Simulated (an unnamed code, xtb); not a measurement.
# Two structures of GeH6Si2+

Structure a is a doublet given by its coordinates and structure b is the doublet with the links of `[SiH3][SiH+][GeH2]`. Both are isolated ions in the gas phase, relaxed with PBE0-D3(BJ)/def2-SVP; the shapes shown needn't be the lowest conformers.

a (Å):

```yaml
atoms:
  - { symbol: Ge, position_ang: [1.6741, 0.3614, -1.7088] }
  - { symbol: Si, position_ang: [-0.9345, 0.7646, -0.6793] }
  - { symbol: Si, position_ang: [-0.2516, -0.9760, -2.0306] }
  - { symbol: H, position_ang: [-1.4255, 2.0370, -1.2642] }
  - { symbol: H, position_ang: [-0.8232, 0.6725, 0.7976] }
  - { symbol: H, position_ang: [-0.1458, -2.2761, -1.3247] }
  - { symbol: H, position_ang: [-0.7589, -0.8894, -3.4216] }
  - { symbol: H, position_ang: [1.9623, 1.5629, -2.6086] }
  - { symbol: H, position_ang: [2.5811, 0.1631, -0.4946] }
```

Close contacts (Å): Ge1–Si2 2.83, Ge1–Si3 2.37, Si2–Si3 2.31, Ge1–H8 1.53, Ge1–H9 1.53, Si2–H4 1.48, Si2–H5 1.48, Si3–H6 1.48, Si3–H7 1.48.

b (Å):

```xyz
9

Ge    2.3470    0.4792   -1.6999
Si   -1.5333   -0.0298   -0.4890
Si    0.1587   -0.0447   -2.1305
H    -0.8524    0.3652    0.7716
H    -2.5214    0.9709   -0.9747
H    -2.0614   -1.4206   -0.4741
H    -0.0543   -0.3913   -3.5622
H     3.4082    0.4581   -2.7978
H     2.7909    0.8650   -0.2907
```

Problem. Estimate E(b) − E(a) at the level CCSD(T)/def2-SVP + ΔMP2/def2-TZVPP.

Solution. Too close to call at this level: CCSD(T)/def2-SVP + ΔMP2/def2-TZVPP gives E(b) − E(a) = −0.75 kcal/mol.

The same difference at several levels:

| level | geometry | E(b) − E(a) (kcal/mol) | departure from the last row (kcal/mol) | job, with rough time for the two |
| --- | --- | --- | --- | --- |
| PBE0-D3(BJ)/def2-SVP | PBE0-D3(BJ)/def2-SVP | −0.07 | +0.69 | optimisation, 1.7 min |
| HF/def2-SVP | PBE0-D3(BJ)/def2-SVP | −6.86 | −6.11 | part of the CCSD(T) run |
| MP2/def2-SVP | PBE0-D3(BJ)/def2-SVP | −2.47 | −1.71 | part of the CCSD(T) run |
| CCSD(T)/def2-SVP | PBE0-D3(BJ)/def2-SVP | −2.48 | −1.72 | single point |
| CCSD(T)/def2-SVP + ΔMP2/def2-TZVPP | PBE0-D3(BJ)/def2-SVP | −0.75 |  | single point, 45 s |

The largest departure from CCSD(T)/def2-SVP + ΔMP2/def2-TZVPP is that of HF/def2-SVP, 6.11 kcal/mol. Levels run at GFN2-xTB geometries aren't shown. The last row adds to CCSD(T) the change of the MP2 difference between the two basis sets, here +1.72 kcal/mol.

With harmonic frequencies from PBE0-D3(BJ)/def2-SVP (ideal gas, rigid rotor, one conformer each, 298.15 K, 1 atm): the zero-point term adds +0.39 kcal/mol; ΔH is −0.22 and ΔG −1.28 kcal/mol.

Open shells are spin-unrestricted. The correlated steps freeze 19 core orbitals; the filled d shell of Ge is correlated, in a basis made for valence electrons. Codes used: unnamed code; the last row on 2 threads of Arm Neoverse V2 on a shared host.

14 timed runs behind this (inputs of 9 atoms), on 2 threads of Arm Neoverse V2. The machines were shared with other jobs. The unnamed code was a development build.
